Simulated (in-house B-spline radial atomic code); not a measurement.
Pa LXXVIII (Pa77+): [Ne] 3s2 3p2

Level of theory: Dirac-Kohn-Sham HSE06, spherical fractional occupations, Fermi nucleus of rms radius 5.69952 fm; calculated with a radial B-spline atomic code at the basis-set limit.

Z_r = [3n² - l(l+1)]/(2<r>); Z_e = n√(-2ε); the last column is Slater's effective charge. Values are occupation-weighted means over j. An effective charge above Z reflects the relativistic contraction of the inner shells.

| shell | electrons | ε (eV) | <r> (bohr) | Z_r | Z_e | Slater |
| --- | --- | --- | --- | --- | --- | --- |
| 1s | 2 | -120170 | 0.01387 | 108.13 | 93.98 | 90.70 |
| 2s | 2 | -28033 | 0.05685 | 105.54 | 90.78 | 86.85 |
| 2p | 6 | -24897 | 0.05256 | 95.13 | 85.55 | 86.85 |
| 3s | 2 | -11315 | 0.1394 | 96.84 | 86.52 | 81.15 |
| 3p | 2 | -10380 | 0.1396 | 89.54 | 82.86 | 81.15 |

The least bound orbital is 3p3/2 at -10040 eV, and it is also the most diffuse (<r> = 0.1445 bohr).

Spin-orbit splittings of the orbital energies (j = l + 1/2 above j = l - 1/2 when positive): 2p 3715 eV, 3p 1009 eV.

For the 1s electron the small component carries 12.4 % of the norm, the zero-frequency Breit interaction raises the level by 472.2 eV, self-energy by 335.4 eV, and vacuum polarisation lowers it by 82.35 eV.

Caution: exact exchange at fractional occupations of open shells leaves self-interaction of up to several eV.

The calculation behind this needed 0.56 s (wall time) on one thread (processor not recorded).
